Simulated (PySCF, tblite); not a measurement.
A database entry of computed molecular properties. Lists by class give the value and the number of equivalent atoms.

```json
{
 "formula": "C4H11NO3Si",
 "smiles": "CO[C@@H]1CO[Si@](C)(N)O1",
 "inchi": "InChI=1S/C4H11NO3Si/c1-6-4-3-7-9(2,5)8-4/h4H,3,5H2,1-2H3/t4-,9-/m0/s1",
 "charge": 0,
 "multiplicity": 1,
 "geometry_level": "GFN2-xTB",
 "atoms_angstrom": [
  ["C", 2.677, -0.088, -0.86],
  ["O", 1.704, -0.99, -0.371],
  ["C", 1.076, -0.554, 0.797],
  ["C", 0.033, -1.626, 1.17],
  ["O", -1.201, -1.208, 0.68],
  ["Si", -1.148, 0.348, 0.126],
  ["C", -2.381, 1.488, 0.976],
  ["N", -1.28, 0.527, -1.581],
  ["O", 0.406, 0.64, 0.606],
  ["H", 3.475, 0.053, -0.122],
  ["H", 3.084, -0.54, -1.761],
  ["H", 2.227, 0.88, -1.093],
  ["H", 1.824, -0.398, 1.593],
  ["H", 0.314, -2.571, 0.703],
  ["H", -0.027, -1.745, 2.256],
  ["H", -2.281, 2.495, 0.592],
  ["H", -2.247, 1.519, 2.051],
  ["H", -3.391, 1.153, 0.771],
  ["H", -0.682, -0.022, -2.179],
  ["H", -2.186, 0.648, -1.998]
 ],
 "electronic_structure_code": "PySCF",
 "results": {
  "GFN2-xTB geometry": {
   "point_group": "C1",
   "rotational_constants_GHz": [2.34, 1.087, 0.943]
  },
  "PBE0/pcSseg-1 ground state and GIAO shieldings, non-relativistic": {
   "dipole_D": 0.61,
   "homo_eV": -7.36,
   "lumo_eV": 1.21,
   "shift_vs_computed_TMS_C_by_class_ppm": [
    [102.2, 1],
    [74.5, 1],
    [56.2, 1],
    [-4.9, 1]
   ],
   "shift_vs_computed_TMS_H_by_class_ppm": [
    [5.03, 1],
    [4.23, 1],
    [4.18, 1],
    [3.62, 3],
    [0.85, 2],
    [0.04, 3]
   ],
   "shielding_other_nuclei_by_class_ppm": [
    ["N", 232.5, 1],
    ["O", 237.5, 1],
    ["O", 251.2, 1],
    ["O", 288.6, 1],
    ["Si", 351.8, 1]
   ],
   "charges_hirshfeld_e_by_atom": [-0.05, -0.14, 0.1, -0.01, -0.25, 0.51, -0.21, -0.32, -0.24, 0.04, 0.05, 0.04, 0.03, 0.04, 0.04, 0.05, 0.05, 0.05, 0.12, 0.12]
  },
  "GFN2-xTB harmonic vibrations, gas phase": {
   "strongest_ir_bands_cm-1_km_per_mol_modes": [
    [472.7, 202.3, 1],
    [847.9, 182.2, 1],
    [885.0, 195.3, 1],
    [942.8, 282.7, 1],
    [1073.1, 153.2, 1],
    [1129.7, 221.7, 1]
   ],
   "zpe_kcal_per_mol": 98.9
  }
 }
}
```

With B = h/(8π²I), that is 505.379 GHz u Å² over I, the principal moments of inertia are 216.0, 464.9 and 535.7 u Å² (most abundant isotopes); the inertial defect Ic − Ia − Ib is -145.2 u Å² (zero for a rigid planar frame, negative otherwise). The rotational constants make it an asymmetric top with κ = (2B − A − C)/(A − C) = -0.79, nearer the prolate limit (−1). The zero-point energy, half the sum of the 54 harmonic wavenumbers, equals 34600 cm⁻¹ or 414 kJ/mol.

One conformer (not necessarily the lowest) at the GFN2-xTB geometry, without solvent or vibrations. NMR classes are plain means over equivalent atoms (diastereotopic ones count apart unless rotation or inversion swaps them), as if these changed places fast; in this geometry the members of some classes differ.

For the vibration job (GFN2-xTB), on Arm Neoverse V1, one thread, shared host with 32 logical CPUs at a one-minute load of 26, this took 0.89 s wall.
